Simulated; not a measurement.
Input:

Input:
```yaml
crystal:
  periodic: [false, false, false]
  atoms:
    - {symbol: Sr, position_ang: [0.21449557, -0.11091325, -0.16384596]}
    - {symbol: F, position_ang: [-0.68239543, 1.67362700, -0.92907557]}
    - {symbol: F, position_ang: [-0.22325252, -1.20532662, 1.62086962]}
basis:
  gaussian:
    orbitals: def2-SVPD
total_charge: 1
magnetization: {spin_polarized: true, initial_magnetization: 1}
correlation: {method: ccsd_t, electrons: outside_noble_gas}
```

**Question.** What final total energy does it print?

**Answer.** -229.23982 Eh (CCSD(T)/def2-SVPD). The basis has 72 functions. For this SrF₂⁺ doublet the energy depends on the reference. The run uses a UHF solution that is a saddle point (-228.80950 Eh, T1 diagnostic 0.031) and warns that the amplitudes may be one of several solutions. The lower, stable UHF solution (-228.84994 Eh, T1 diagnostic 0.059) gives a CCSD(T) energy of -229.23669 Eh.
